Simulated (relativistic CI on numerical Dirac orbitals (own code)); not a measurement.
# One change at a time: Bh29+

Base calculation: Dirac-Coulomb-Breit CI, orbitals from a KLI potential per configuration, model QED, unscaled Slater integrals.

Configuration list (outside the closed core [Kr] 4d10 4f14): 5s2 5p6 5d10, 5s2 5p6 5d9 5f, 5s2 5p6 5d9 6s, 5s2 5p6 5d9 5g, 5s2 5p5 5d10 5f, 5s2 5p6 5d9 6p, 5s2 5p5 5d10 5g, 5s 5p6 5d10 5f, 5s2 5p6 5d9 6d, 5s2 5p5 5d10 6s. Double excitations out of closed p, d and f shells are left out; levels of such configurations are missing from the list, as are those of other unlisted configurations, and high levels can miss mixing partners.

Variants: (1) Breit term removed; (2) only the first 3 configurations. Shifts of the energy above 5s2 5p6 5d10 1S_0, in cm⁻¹, for the lowest level and the first level of each name with at least 55 % of one term (blank where a level changes its place among those of its configuration and J or its character, or is not in the variant):

| Level | Base | Δ(1) | Δ(2) |
| --- | --- | --- | --- |
| 5s2 5p6 5d10 1S_0 | 0 | 0 | 0 |
| 5s2 5p6 5d9 5f 3P°_0 | 1400573 | +2534 | -16 |
| 5s2 5p6 5d9 5f 3P°_1 | 1419198 | +2894 | +37 |
| 5s2 5p6 5d9 5f 3H°_5 | 1443887 | +3138 | +1709 |
| 5s2 5p6 5d9 5f 3F°_3 | 1463945 | +2945 | +698 |
| 5s2 5p6 5d9 5f 3H°_6 | 1482354 | +4748 | +2222 |
| 5s2 5p6 5d9 5f 3F°_4 | 1512957 | +4481 | +767 |
| 5s2 5p6 5d9 5f 3G°_5 | 1524307 | +4518 | +533 |
| 5s2 5p6 5d9 5f 3D°_1 | 1570204 | +4775 | +252 |
| 5s2 5p6 5d9 6s 3D_3 | 1574656 | -2074 | +244 |
| 5s2 5p6 5d9 6s 1D_2 | 1585568 | -2078 | +553 |
| 5s2 5p6 5d9 5f 3H°_4 | 1656627 | +6471 | +1321 |
| 5s2 5p6 5d9 5f 3G°_3 | 1700869 | +6304 | +295 |
| 5s2 5p6 5d9 6s 3D_1 | 1794752 | +1289 | +321 |

At this charge energies of transitions that change n are usually good to better than 1 %, and those within a shell (Δn = 0) to a few per cent.

Ionisation energy from the two ground configurations alone: base 933.691 eV; Breit term removed 934.162 eV. The NIST ASD value (theoretical) is 934 eV.

LS names give the leading component of a level, which can be under half, so a name can repeat, a term be missing and a line seem to break the LS rules.

Cost: 3 timed runs behind this took 0.42 to 1.5 s of wall time each, on one thread of Arm Neoverse N1. The hosts were shared, so the times are rough.
